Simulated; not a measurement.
Results of a calculation; reference values are marked as such.
Species: Mn4+. Configuration: [Ar] 3d3 (the NIST ground configuration).

Code: a radial shooting solver on a logarithmic mesh with Libxc functionals. Model: non-relativistic Kohn-Sham, PBE, spin-polarised, spherical densities, point nucleus; open shells are filled with parallel spins first.

Energy parts (hartree):
total: -1146.70445
kinetic: 1145.87314
electron-nucleus: -2679.92593
Hartree: 437.36125
exchange-correlation: -50.01291

Orbitals (lengths in bohr, moments of r in powers of bohr; <r^-3> diverges for s and p1/2; r(max) is where P^2 peaks; r(90%) holds 90 % of the orbital's charge):
\begin{tabular}{lrrrrrr}
orbital & occ. & eigenvalue (hartree) & r(90%) & <1/r> & r(max) & <r^-3> \\ \hline
1s up & 1 & -236.3973 & 0.110 & 24.52 & 0.04053 & - \\
1s down & 1 & -236.3977 & 0.110 & 24.52 & 0.04053 & - \\
2s up & 1 & -29.16077 & 0.438 & 5.218 & 0.2353 & - \\
2s down & 1 & -29.09690 & 0.437 & 5.226 & 0.2351 & - \\
2p up & 3 & -25.30322 & 0.407 & 5.166 & 0.1896 & 403.7 \\
2p down & 3 & -25.25535 & 0.406 & 5.173 & 0.1894 & 405.0 \\
3s up & 1 & -5.23115 & 1.25 & 1.679 & 0.7365 & - \\
3s down & 1 & -5.08704 & 1.25 & 1.671 & 0.7375 & - \\
3p up & 3 & -4.11219 & 1.33 & 1.570 & 0.7439 & 53.30 \\
3p down & 3 & -3.97054 & 1.34 & 1.560 & 0.7455 & 52.50 \\
3d up & 3 & -2.29933 & 1.57 & 1.319 & 0.7142 & 5.432 \\
3d down & 0 & -2.16179 & 1.61 & 1.302 & 0.7206 & 5.301 \\
\end{tabular}

The highest occupied level is 3d up at -62.568 eV. Spin moment in Bohr magnetons: 3. The electron density at the nucleus is 1.057e+04 e/bohr^3. Summed over all electrons, <r^2> = 11.01 bohr^2, which gives a Langevin (diamagnetic) susceptibility term of -8.72 x 10^-6 cm^3/mol.

The run behind this took 0.09 s on one thread (processor not recorded).
